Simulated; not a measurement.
Consider the ligand exchange at the Si–C bond: `S[SiH2]C1=CC1` + `O[SiH2][SiH3]` → `[SiH3][SiH2]O[SiH2]S` + `C1=CC1`.

Calculated with an electronic-structure code (gas phase, PBE0-D4/def2-TZVP geometries, no zero-point term in ΔE). CCSD(T)/CBS adds triple-zeta CCSD(T) − MP2 to the extrapolated MP2 energy (def2 sets, frozen cores). This one scheme is used for every species. Functionals use def2-TZVPP. B3LYP here is the variant with VWN-RPA as its local correlation; programs differ in this. Each species was taken in one conformer, which may not be the lowest.

```json
{"level": "PBE-D4", "ΔE (kcal/mol)": "-18.6", "difference from CCSD(T)/CBS": "3.1"}
{"level": "r2SCAN-D4", "ΔE (kcal/mol)": "-20.9", "difference from CCSD(T)/CBS": "0.8"}
{"level": "PBE0-D4", "ΔE (kcal/mol)": "-20.0", "difference from CCSD(T)/CBS": "1.7"}
{"level": "B3LYP-D4", "ΔE (kcal/mol)": "-22.2", "difference from CCSD(T)/CBS": "-0.5"}
{"level": "ωB97X-V", "ΔE (kcal/mol)": "-21.9", "difference from CCSD(T)/CBS": "-0.2"}
{"level": "ωB97M-V", "ΔE (kcal/mol)": "-22.0", "difference from CCSD(T)/CBS": "-0.3"}
{"level": "B2PLYP", "ΔE (kcal/mol)": "-21.3", "difference from CCSD(T)/CBS": "0.4"}
{"level": "PBE", "ΔE (kcal/mol)": "-17.7", "difference from CCSD(T)/CBS": "4.0"}
{"level": "r2SCAN", "ΔE (kcal/mol)": "-20.6", "difference from CCSD(T)/CBS": "1.1"}
{"level": "PBE0", "ΔE (kcal/mol)": "-19.2", "difference from CCSD(T)/CBS": "2.5"}
{"level": "B3LYP", "ΔE (kcal/mol)": "-20.7", "difference from CCSD(T)/CBS": "1.0"}
{"level": "HF/def2-TZVPP", "ΔE (kcal/mol)": "-24.5", "difference from CCSD(T)/CBS": "-2.8"}
{"level": "MP2/def2-TZVPP", "ΔE (kcal/mol)": "-21.1", "difference from CCSD(T)/CBS": "0.6"}
{"level": "SCS-MP2/def2-TZVPP", "ΔE (kcal/mol)": "-21.8", "difference from CCSD(T)/CBS": "-0.1"}
{"level": "CCSD/def2-TZVPP", "ΔE (kcal/mol)": "-22.2", "difference from CCSD(T)/CBS": "-0.5"}
{"level": "CCSD(T)/def2-TZVPP", "ΔE (kcal/mol)": "-21.6", "difference from CCSD(T)/CBS": "0.1"}
{"level": "HF/def2-QZVPP", "ΔE (kcal/mol)": "-24.8", "difference from CCSD(T)/CBS": "-3.1"}
{"level": "MP2/def2-QZVPP", "ΔE (kcal/mol)": "-21.3", "difference from CCSD(T)/CBS": "0.4"}
{"level": "SCS-MP2/def2-QZVPP", "ΔE (kcal/mol)": "-21.9", "difference from CCSD(T)/CBS": "-0.2"}
{"level": "HF/CBS(def2)", "ΔE (kcal/mol)": "-24.9", "difference from CCSD(T)/CBS": "-3.2"}
{"level": "MP2/CBS(def2)", "ΔE (kcal/mol)": "-21.2", "difference from CCSD(T)/CBS": "0.5"}
{"level": "CCSD/CBS(def2)", "ΔE (kcal/mol)": "-22.3", "difference from CCSD(T)/CBS": "-0.6"}
{"level": "CCSD(T)/CBS", "ΔE (kcal/mol)": "-21.7", "difference from CCSD(T)/CBS": "0"}
```

Largest T1 diagnostic among the species: 0.012.

From PBE to PBE0 (25 % exact exchange), in def2-TZVPP and without D4, ΔE moves by −1.4 kcal/mol. The D4 term adds −1.5 kcal/mol with B3LYP and −0.9 kcal/mol with PBE0; it sums over pairs of atoms, weighted by their polarisabilities, and B3LYP, whose exchange is more repulsive, gets the larger term.

CCSD(T)/CBS has its own doubt, a few kJ/mol and more with outer-core shells, so smaller differences from it don't rank the levels.

Wall times of runs on species here (7 to 13 atoms): PBE-D4/def2-TZVPP single point (4 runs), 0.35 to 4 s each; r2SCAN-D4/def2-TZVPP single point (4 runs), 0.5 to 8 s each; B97M-V/def2-TZVPP single point (2 runs), 0.8 to 7.5 s each; wB97M-V/def2-TZVPP single point (4 runs), 0.95 to 21 s each; PBE0-D4/def2-TZVP relaxation (4 runs), 1.4 to 73 s each; PBE0-D4/def2-TZVP vibrational analysis (2 runs), 9.5 to 80 s each. They ran on 2 to 4 threads of various AMD EPYC and Arm Neoverse processors. The hosts were shared, so the times are rough. The program was a development build.
